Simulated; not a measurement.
Steps of a relaxation of `C[O][W]([OH])([F])([O]C)([O]C)[O]C` with RKS PBE0-D4/def2-TZVP.

```sh
$ dft run in.yaml --threads 4 --pin off --events-out ev --progress --plain --max-ram 66560MiB --backend cuda --devices 0, --max-vram 37GiB
```

```yaml
crystal:
  periodic: [false, false, false]
  atoms:
    - {symbol: C, position_ang: [0.713300, -2.360160, -0.247580]}
    - {symbol: O, position_ang: [-0.468380, -1.628040, -0.423520]}
    - {symbol: W, position_ang: [-0.521720, 0.233100, -0.267800]}
    - {symbol: O, position_ang: [-1.487440, 0.493270, -1.889000]}
    - {symbol: F, position_ang: [-0.541060, 2.163670, -0.019730]}
    - {symbol: O, position_ang: [-2.165260, 0.168420, 0.621810]}
    - {symbol: C, position_ang: [-2.356810, -0.732210, 1.674150]}
    - {symbol: O, position_ang: [0.441710, 0.126780, 1.333440]}
    - {symbol: C, position_ang: [1.481370, 1.007450, 1.661660]}
    - {symbol: O, position_ang: [1.064600, 0.418190, -1.216930]}
    - {symbol: C, position_ang: [1.242900, 1.376160, -2.225530]}
    - {symbol: H, position_ang: [1.084100, -2.215190, 0.785360]}
    - {symbol: H, position_ang: [1.480610, -2.011320, -0.965460]}
    - {symbol: H, position_ang: [0.525950, -3.432010, -0.414740]}
    - {symbol: H, position_ang: [-2.420190, 0.696230, -2.029050]}
    - {symbol: H, position_ang: [-3.346570, -0.582900, 2.130980]}
    - {symbol: H, position_ang: [-1.579610, -0.581350, 2.447350]}
    - {symbol: H, position_ang: [-2.293040, -1.766240, 1.286250]}
    - {symbol: H, position_ang: [1.074370, 2.011400, 1.872530]}
    - {symbol: H, position_ang: [2.193210, 1.067430, 0.815060]}
    - {symbol: H, position_ang: [2.016870, 0.650460, 2.554740]}
    - {symbol: H, position_ang: [2.256020, 1.303830, -2.648850]}
    - {symbol: H, position_ang: [0.503920, 1.205090, -3.027690]}
    - {symbol: H, position_ang: [1.101160, 2.387930, -1.807430]}
basis:
  gaussian: {orbitals: def2-TZVP}
hamiltonian: {xc: pbe0, dispersion: d4}
relax: {f_tol: 0.005, max_steps: 150}
```

Positions (Å) and forces (eV/Å) along the path, 7 of 76 steps:

```xyz
24
step=1 energy=-19131.5058 eV
C     0.713   -2.360   -0.248    0.368   -0.537    0.071
O    -0.468   -1.628   -0.424    0.418   -0.173    0.213
W    -0.522    0.233   -0.268   -1.754    0.767   -0.491
O    -1.487    0.493   -1.889   -0.209    0.090   -0.207
F    -0.541    2.164   -0.020    0.313   -0.634   -0.062
O    -2.165    0.168    0.622   -0.558   -0.313    0.407
C    -2.357   -0.732    1.674   -0.380   -0.307    0.598
O     0.442    0.127    1.333    0.519    0.184    0.285
C     1.481    1.007    1.662    0.466    0.263    0.423
O     1.065    0.418   -1.217    0.583    0.509   -0.832
C     1.243    1.376   -2.226    0.507    0.382   -0.621
H     1.084   -2.215    0.785   -0.039   -0.059   -0.378
H     1.481   -2.011   -0.965   -0.232   -0.122    0.302
H     0.526   -3.432   -0.415   -0.049    0.298    0.026
H    -2.420    0.696   -2.029    0.427    0.000    0.181
H    -3.347   -0.583    2.131    0.196    0.026   -0.156
H    -1.580   -0.581    2.447   -0.282   -0.155   -0.219
H    -2.293   -1.766    1.286    0.006    0.274    0.225
H     1.074    2.011    1.873    0.144   -0.284   -0.155
H     2.193    1.067    0.815   -0.251    0.049    0.324
H     2.017    0.650    2.555   -0.196   -0.008   -0.203
H     2.256    1.304   -2.649   -0.201   -0.063    0.162
H     0.504    1.205   -3.028    0.213    0.120    0.262
H     1.101    2.388   -1.807   -0.006   -0.306   -0.156
24
step=7 energy=-19131.9621 eV
C     0.917   -2.554   -0.512    0.074   -0.004    0.004
O    -0.190   -1.707   -0.536    0.000   -0.018   -0.009
W    -0.471    0.125   -0.386    0.102    0.124   -0.080
O    -1.633    0.472   -1.859   -0.181    0.060    0.107
F    -0.411    2.015   -0.084    0.001   -0.038    0.023
O    -2.068   -0.070    0.607   -0.132   -0.042    0.157
C    -2.373   -0.550    1.886    0.085   -0.081   -0.028
O     0.581    0.081    1.191    0.118    0.179    0.140
C     1.229    1.049    1.975    0.089   -0.076   -0.069
O     0.963    0.411   -1.578   -0.058   -0.068    0.008
C     1.306    1.400   -2.497   -0.009    0.087   -0.066
H     1.456   -2.426    0.435   -0.032   -0.006   -0.048
H     1.592   -2.309   -1.340   -0.035   -0.001    0.036
H     0.584   -3.590   -0.606    0.005    0.018   -0.001
H    -2.522    0.806   -1.686    0.232   -0.113   -0.052
H    -3.383   -0.236    2.167    0.036    0.000   -0.031
H    -1.658   -0.172    2.628   -0.046   -0.044   -0.071
H    -2.330   -1.651    1.889   -0.002    0.199    0.001
H     0.611    1.948    2.067    0.076   -0.058   -0.033
H     2.189    1.325    1.503   -0.275   -0.067    0.128
H     1.433    0.640    2.974   -0.050    0.015   -0.179
H     2.259    1.147   -2.972   -0.038    0.012    0.024
H     0.527    1.472   -3.267    0.051   -0.011    0.059
H     1.392    2.373   -1.998   -0.010   -0.067   -0.019
24
step=26 energy=-19132.0283 eV
C     1.195   -2.603   -0.713    0.006   -0.003    0.004
O     0.014   -1.866   -0.658   -0.010    0.003    0.003
W    -0.449   -0.082   -0.429    0.043   -0.013   -0.015
O    -1.679    0.092   -1.871   -0.064    0.006   -0.027
F    -0.563    1.804   -0.092   -0.014   -0.006    0.015
O    -2.006   -0.343    0.620   -0.051    0.000    0.096
C    -2.330   -0.144    1.964   -0.081    0.042   -0.005
O     0.613   -0.066    1.140   -0.005    0.009    0.002
C     1.090    0.878    2.049    0.009   -0.006    0.002
O     0.912    0.402   -1.635    0.008    0.023    0.002
C     1.172    1.518   -2.431   -0.003   -0.009    0.015
H     1.719   -2.529    0.246    0.000    0.000   -0.002
H     1.842   -2.208   -1.504   -0.001    0.001   -0.001
H     0.961   -3.649   -0.920    0.002    0.002   -0.001
H    -2.607    0.251   -1.683    0.041   -0.010    0.010
H    -2.565    0.916    2.146    0.052   -0.156   -0.025
H    -1.497   -0.443    2.613   -0.059    0.028   -0.022
H    -3.214   -0.745    2.216    0.135    0.100   -0.052
H     0.607    1.847    1.891    0.001   -0.003    0.001
H     2.170    0.996    1.914   -0.003    0.002    0.000
H     0.905    0.540    3.073    0.002   -0.001   -0.003
H     2.184    1.448   -2.837   -0.007    0.000    0.004
H     0.453    1.552   -3.257    0.001    0.000    0.002
H     1.073    2.436   -1.843   -0.002   -0.008   -0.003
24
step=29 energy=-19132.0408 eV
C     1.248   -2.622   -0.723   -0.004   -0.006    0.005
O     0.048   -1.912   -0.689    0.006    0.007    0.001
W    -0.450   -0.142   -0.433    0.023   -0.009    0.014
O    -1.687    0.009   -1.876    0.058   -0.007   -0.003
F    -0.628    1.732   -0.051   -0.014    0.021   -0.005
O    -1.999   -0.419    0.625   -0.039    0.023    0.166
C    -2.330   -0.034    1.930   -0.060    0.036   -0.125
O     0.624   -0.121    1.128    0.017   -0.009    0.004
C     1.104    0.817    2.041    0.005   -0.007   -0.001
O     0.893    0.416   -1.623   -0.025    0.038    0.003
C     1.118    1.563   -2.386    0.008   -0.011    0.005
H     1.750   -2.542    0.247   -0.002   -0.001   -0.003
H     1.901   -2.208   -1.499   -0.005   -0.004    0.004
H     1.041   -3.672   -0.942    0.001    0.004    0.003
H    -2.614    0.132   -1.665   -0.062    0.006   -0.002
H    -2.368    1.063    2.001    0.020   -0.121   -0.004
H    -1.588   -0.411    2.643   -0.019    0.019   -0.013
H    -3.315   -0.438    2.190    0.106    0.039   -0.042
H     0.583    1.772    1.927    0.005   -0.014   -0.002
H     2.174    0.977    1.867   -0.010    0.000    0.002
H     0.972    0.447    3.062    0.003    0.002   -0.011
H     2.143    1.551   -2.766   -0.013    0.001    0.007
H     0.420    1.583   -3.230    0.000    0.000    0.004
H     0.959    2.459   -1.778    0.001   -0.010   -0.005
24
step=54 energy=-19132.1181 eV
C     1.197   -2.845   -0.385    0.002   -0.002   -0.001
O     0.326   -1.825   -0.757    0.008    0.000   -0.001
W    -0.168   -0.098   -0.303    0.005    0.023   -0.022
O    -1.564    0.147   -1.610   -0.005   -0.002    0.015
F    -0.482    1.649    0.432   -0.002   -0.001    0.005
O    -1.544   -0.630    0.874   -0.057    0.031    0.052
C    -2.680   -0.013    1.395   -0.017   -0.063    0.014
O     1.209   -0.174    0.997   -0.004    0.000   -0.009
C     1.775    0.661    1.957    0.001   -0.002    0.004
O     0.854    0.788   -1.589    0.006   -0.005   -0.006
C     0.652    1.932   -2.361   -0.004   -0.003    0.001
H     1.837   -2.498    0.433    0.000   -0.002   -0.001
H     1.816   -3.128   -1.241   -0.004    0.000    0.004
H     0.623   -3.716   -0.056    0.003    0.002    0.002
H    -2.474   -0.031   -1.368   -0.002    0.000   -0.004
H    -2.516    1.065    1.501   -0.019   -0.031   -0.004
H    -2.906   -0.444    2.378    0.026    0.036   -0.112
H    -3.550   -0.184    0.743    0.071    0.029    0.053
H     1.182    1.573    2.072    0.001   -0.001    0.000
H     2.792    0.935    1.655   -0.002   -0.003    0.002
H     1.826    0.139    2.918   -0.001    0.000   -0.001
H     1.521    2.084   -3.005   -0.009   -0.004    0.006
H    -0.247    1.811   -2.973    0.006    0.001    0.007
H     0.523    2.803   -1.709   -0.001   -0.004   -0.004
24
step=62 energy=-19132.1242 eV
C     1.202   -2.834   -0.374   -0.005    0.000   -0.004
O     0.385   -1.790   -0.799    0.010   -0.005   -0.006
W    -0.117   -0.067   -0.335    0.001    0.006   -0.026
O    -1.575    0.146   -1.576   -0.015   -0.005    0.005
F    -0.428    1.681    0.396    0.005    0.009    0.013
O    -1.442   -0.608    0.902   -0.005   -0.007    0.023
C    -2.597   -0.017    1.398   -0.023    0.011    0.019
O     1.284   -0.130    0.938    0.018    0.037    0.050
C     1.727    0.619    2.027    0.044   -0.043    0.019
O     0.838    0.816   -1.670    0.009    0.000   -0.014
C     0.587    1.949   -2.445    0.002   -0.003   -0.002
H     1.871   -2.474    0.416    0.001   -0.003   -0.001
H     1.792   -3.203   -1.217   -0.006    0.002    0.008
H     0.584   -3.649    0.016    0.006    0.006   -0.002
H    -2.476   -0.034   -1.302    0.013    0.000   -0.005
H    -2.429    1.047    1.602   -0.011   -0.037   -0.005
H    -2.893   -0.524    2.322    0.005    0.027   -0.044
H    -3.428   -0.109    0.682    0.026    0.000    0.033
H     1.217    1.588    2.058    0.023   -0.028    0.010
H     2.809    0.782    1.945   -0.108   -0.017    0.009
H     1.526    0.076    2.961    0.012    0.054   -0.085
H     1.417    2.094   -3.140   -0.002    0.000    0.002
H    -0.344    1.813   -3.003    0.002    0.000    0.003
H     0.491    2.828   -1.800   -0.001   -0.001    0.000
24
step=76 energy=-19132.1349 eV
C     1.238   -2.791   -0.385    0.000    0.000    0.000
O     0.474   -1.735   -0.875    0.000    0.000    0.000
W    -0.045   -0.017   -0.404    0.000    0.000    0.003
O    -1.601    0.106   -1.525    0.001    0.000    0.000
F    -0.357    1.754    0.277    0.000    0.001   -0.001
O    -1.250   -0.544    0.965    0.000   -0.001   -0.001
C    -2.424    0.003    1.468    0.001    0.000    0.000
O     1.379   -0.039    0.844    0.000    0.000   -0.001
C     1.545    0.513    2.113    0.000    0.000    0.001
O     0.814    0.838   -1.816   -0.001    0.000    0.000
C     0.528    1.975   -2.574    0.000    0.000    0.000
H     1.939   -2.417    0.368    0.000    0.000    0.000
H     1.791   -3.253   -1.206    0.000    0.000    0.000
H     0.583   -3.540    0.071    0.000    0.000    0.000
H    -2.483   -0.069   -1.192    0.000    0.000    0.000
H    -2.325    1.087    1.584    0.000    0.001    0.000
H    -2.648   -0.447    2.439    0.000    0.000    0.001
H    -3.276   -0.204    0.803   -0.001    0.000   -0.001
H     1.357    1.591    2.087    0.000   -0.001    0.000
H     2.566    0.329    2.459    0.000    0.000    0.000
H     0.841    0.052    2.816    0.000    0.001    0.000
H     1.325    2.124   -3.306    0.000    0.000    0.000
H    -0.428    1.838   -3.091    0.000    0.000    0.000
H     0.457    2.849   -1.921    0.000    0.000    0.000
```

Run time 5.6 min (4 threads of an AMD EPYC 7R13 on a shared host and a share of an NVIDIA H100 80 GB); peak host memory 1.2 GiB.
